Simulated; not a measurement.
System: C$_{2}$H$_{2}$Cl$_{2}$, charge 0, multiplicity 1. 
Structure (B3LYP-D3(BJ)/def2-TZVP minimum search):
```
C
C 1 1.3247
H 1 1.0801 2 120.58
H 2 1.0801 1 120.58 3 0.00
Cl 2 1.7206 4 114.38 1 180.00
Cl 1 1.7206 3 114.38 2 180.00
```
Charge 0, spin multiplicity 1.

Atomisation energy built up term by term with the program (kcal/mol; UHF references for open shells; valence terms freeze the core; atomic spin-orbit terms are left out). Basis-set limits of correlation are two-point, X^-3; Hartree-Fock from the larger set.

```csv
term,basis,kcal/mol
Hartree-Fock,cc-pV(Q+d)Z,…
CCSD correlation,"CBS(cc-pV(T+d)Z,cc-pV(Q+d)Z)",140.33
(T),"CBS(cc-pV(T+d)Z,cc-pV(Q+d)Z)",…
core correlation,cc-pwCVTZ,2.65
scalar relativity (X2C),cc-pVTZ-DK against cc-pVTZ,-0.75
sum: De,,…
```

Question: What belongs in the gaps?

Answer: 
- Hartree-Fock, kcal/mol: 366.05
- (T), kcal/mol: 13.83
- sum: De, kcal/mol: 522.1
